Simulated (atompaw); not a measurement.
# Cutoff test, francium (Fr), PAW (atompaw)

| Item | Value |
| --- | --- |
| Element | francium (Fr) |
| Generator | atompaw 4.2.0.5 |
| Type | PAW |
| Functional | PBE |
| Relativity | scalar-relativistic |
| Frozen core | [Xe] 4f14 5d10 |
| Valence charge | 9 |
| Reference configuration | 6s2 6p6 7s1 7p0 |
| Partial waves | 6s (bound): rc 1.95 bohr; 7s (bound): rc 2.75 bohr; 6p (bound): rc 2.85 bohr; 7p (bound, empty): rc 3.00 bohr; 6d channel at -0.2 Ry: rc 3.00 bohr |
| Local potential | troulliermartins scheme with l = 3 at 0.5 Ry, radius 2.20 bohr |
| Core correction | smooth core density matched at 2.10 bohr |
| Augmentation charge | sinc compensation charge, radius 2.65 bohr; PAW radius 3.00 bohr; waves and projectors: custom rrkj gramschmidtortho |

The pseudo-atom Hamiltonian at the reference potential is diagonalised in spherical Bessel functions j_l(qr) that vanish at 20 bohr, with q² up to the cutoff. All-electron valence levels (Ry): 6s -2.0915, 7s -0.1595, 6p -0.8973, 7p -0.0445.

How do the lowest levels (Ry) of each channel move with the cutoff, and are there ghosts?

| cutoff (Ry) | s #1 | s #2 | s #3 | p #1 | p #2 | p #3 | p #4 | d #1 | f #1 | f #2 | Σ f·Δε (mRy) |
| --- | --- | --- | --- | --- | --- | --- | --- | --- | --- | --- | --- |
| 8 | -2.0918 | -0.1607 | 0.0092 | -0.8956 | -0.0432 | 0.0643 | 0.2174 | -0.0150 | 0.0777 | 0.1916 | 12.2 |
| 10 | -2.0922 | -0.1617 | 0.0087 | -0.8971 | -0.0434 | 0.0640 | 0.2168 | -0.0152 | 0.0777 | 0.1915 | 5.2 |
| 12 | -2.1067 | -1.9704 | -0.1593 | -0.8972 | -0.0435 | 0.0639 | 0.2167 | -0.0153 | 0.0776 | 0.1913 | 31.1 |
| 15 | -3.2605 | -2.0903 | -0.1594 | -0.8972 | -0.0435 | 0.0639 | 0.2166 | -0.0153 | 0.0776 | 0.1911 | 2.7 |
| 18 | -4.1905 | -2.0912 | -0.1594 | -0.8973 | -0.0436 | 0.0639 | 0.2166 | -0.0153 | 0.0776 | 0.1910 | 0.8 |
| 21 | -4.5229 | -2.0913 | -0.1594 | -0.8973 | -0.0436 | 0.0639 | 0.2166 | -0.0153 | 0.0776 | 0.1908 | 0.4 |
| 25 | -4.7277 | -2.0914 | -0.1594 | -0.8973 | -0.0436 | 0.0639 | 0.2166 | -0.0153 | 0.0776 | 0.1906 | 0.3 |
| 400 | -4.9586 | -2.0915 | -0.1595 | -0.8973 | -0.8613 | -0.0436 | 0.0639 | -0.0153 | 0.0775 | 0.1901 | 0.0 |

Result: ghost states, extra bound levels that the all-electron valence spectrum of the same l lacks: s at -67.5 eV, p at -11.7 eV (a true bound ghost makes a file unfit for plane-wave use); 10 mRy is reached at 15 Ry and 1 mRy at 18 Ry.

The atompaw run behind this took 84 s of wall time on one thread (processor not recorded).
